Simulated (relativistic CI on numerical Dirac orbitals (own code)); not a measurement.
Hyperfine structure of Ac¹⁴⁺, mass number 227

Calculated at this level of theory: Dirac-Coulomb-Breit CI, KLI orbitals optimised for each configuration, model QED (radiative potential, 1s self-energy scaled to tabulated hydrogen-like ionisation energies), unscaled Slater integrals (own radial code, finite nucleus).

Configuration list (outside the closed core [Kr] 4d10): 4f14 5s2 5p6 5d7, 4f14 5s2 5p6 5d6 5f, 4f14 5s2 5p5 5d8, 4f14 5s2 5p6 5d6 6s, 4f14 5s2 5p4 5d9, 4f14 5s2 5p6 5d6 6p, 4f14 5s2 5p6 5d5 6s2, 4f14 5s2 5p6 5d6 5g, 4f14 5s 5p6 5d8, 4f14 5s2 5p6 5d5 5f 6s, 4f14 5s2 5p6 5d6 6d, 4f14 5s2 5p6 5d5 6p2, 4f14 5s2 5p6 5d6 7s, 4f14 5p6 5d9, 4f14 5s 5p5 5d9, 4f13 5s2 5p6 5d8. Levels of other configurations are missing.

Nuclear spin I = 3/2, μ = 1.1 μN, Q = 1.74 b (tables of Stone and Pyykkö). The electronic factors are computed for point nuclear moments, without core polarisation or the Bohr-Weisskopf and QED corrections.

```
                   Level  E (cm⁻¹)  A (MHz)  B (MHz)
 4f14 5s2 5p6 5d7 4F_9/2       0.0     2336     2570
 4f14 5s2 5p6 5d7 4F_7/2   49812.4     2640     4280
 4f14 5s2 5p6 5d7 4P_5/2   65961.1      852    -9150
 4f14 5s2 5p6 5d7 4P_1/2   69570.7    -1837         
4f14 5s2 5p6 5d7 2H_11/2   78688.1     3497   -20600
 4f14 5s2 5p6 5d7 2G_7/2   84030.0     3958    -3620
 4f14 5s2 5p6 5d7 2F_5/2   92999.1     3960     1590
 4f14 5s2 5p6 5d7 4F_5/2  113892.6     3439     6490
```

Levels with J = 0, under 50 % of one LS term, or S terms without an open s electron are left out. Small factors come from cancelling terms and can be off by tens of per cent or more.

At this charge energies of transitions that change n are usually good to better than 1 %, and those within a shell (Δn = 0) to a few per cent. Terms inside the open d or f shell come out 10 to 20 % too wide with unscaled integrals. Levels and lines within the n = 5 or 6 shells can be off by up to 10 % or somewhat more, and those that change n by about 2 %, since core polarisation is missing.

(1) Give the hyperfine levels of 4f14 5s2 5p6 5d7 4F_9/2 relative to its centre of gravity.

Results:

(1) With K = F(F + 1) − I(I + 1) − J(J + 1), E = AK/2 + B[¾K(K + 1) − I(I + 1)J(J + 1)]/[2I(2I − 1)J(2J − 1)]: F = 3: -18100, F = 4: -10470, F = 5: 679.8, F = 6: 16410 MHz.

LS names give the leading component of a level, which can be under half, so a name can repeat, a term be missing and a line seem to break the LS rules.

The calculation behind this took 1.8 s (wall time) on one thread (processor not recorded).
